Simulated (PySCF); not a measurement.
A side-by-side comparison of computed properties.

First species: C₂H₆S₂Si.
SMILES: `S(C=C)[SiH2]S`

Second species: C2H6OSSi.
SMILES: `C1CS[SiH2]O1`

Levels: CAM-B3LYP/def2-SVPD for dipole moment, HOMO energy, LUMO energy, HOMO–LUMO gap, static isotropic polarisability and electronic spatial extent ⟨r²⟩ about the centre of nuclear charge; TDDFT CAM-B3LYP/def2-SVPD for lowest singlet excitation; TDA CAM-B3LYP/def2-SVPD for lowest triplet excitation (Tamm–Dancoff); GFN2-xTB for rotational constant A and rotational constant C. Geometries: GFN2-xTB. Each species is one conformer at its optimised geometry, gas phase, non-relativistic unless stated; the electronic structure was computed with PySCF and density fitting.

Dipoles, sizes and rotational constants follow the conformer. The torsions of the flexible species, by atom-mapped SMILES:
- `[CH2:1]=[CH:2][S:3][SiH2:4][SH:5]`: C1–C2–S3–Si4 -166°, C2–S3–Si4–S5 -178°, H–S5–Si4–S3 4°

```csv
property,column X,column Y
dipole moment,1.17 D,1.48 D
HOMO energy,-8.22 eV,-8.02 eV
LUMO energy,0.72 eV,0.29 eV
HOMO–LUMO gap,8.94 eV,8.31 eV
lowest singlet excitation,5.49 eV,5.14 eV
lowest triplet excitation (Tamm–Dancoff),5.07 eV,3.93 eV
static isotropic polarisability,69.2 au,95.2 au
electronic spatial extent ⟨r²⟩ about the centre of nuclear charge,587 bohr²,1195 bohr²
rotational constant A,4.308 GHz,9.914 GHz
rotational constant C,2.206 GHz,0.930 GHz
```

**Question.** Which column belongs to which species?

**Answer.** Column X is the second species and column Y the first. The first has 11 atoms and 64 electrons, the second 11 and 56.

**Question.** How does each property change from the first species to the second?

**Answer.** dipole moment -0.31 D; HOMO energy -0.20 eV; LUMO energy +0.43 eV; HOMO–LUMO gap +0.63 eV; lowest singlet excitation +0.35 eV; lowest triplet excitation (Tamm–Dancoff) +1.14 eV; static isotropic polarisability -26.0 au; electronic spatial extent ⟨r²⟩ about the centre of nuclear charge -608 bohr²; rotational constant A -5.606 GHz; rotational constant C +1.276 GHz.

On the first: A dipole of 1.48 D is allowed in C1, and pure rotational transitions are dipole-allowed. No computed singlet falls in the visible range (750 to 380 nm, 1.65 to 3.26 eV); S1 lies 1.88 eV above its blue end.

On the second: The vertical singlet–triplet gap S1 − T1 is 0.42 eV (TDDFT singlet less Tamm–Dancoff triplet; S1: HOMO→LUMO, weight 0.81; T1: HOMO→LUMO, weight 0.74). The principal polarisabilities are 60.4, 69.8 and 77.3 au; their mean is the isotropic value.

Timing: of two timed runs behind this (TDDFT CAM-B3LYP/def2-SVPD; inputs of 11 atoms), the shorter took 22 s of wall time and the longer 46 s, on one thread of Arm Neoverse N1 or Arm Neoverse V1. The hosts were shared, so the times are rough.
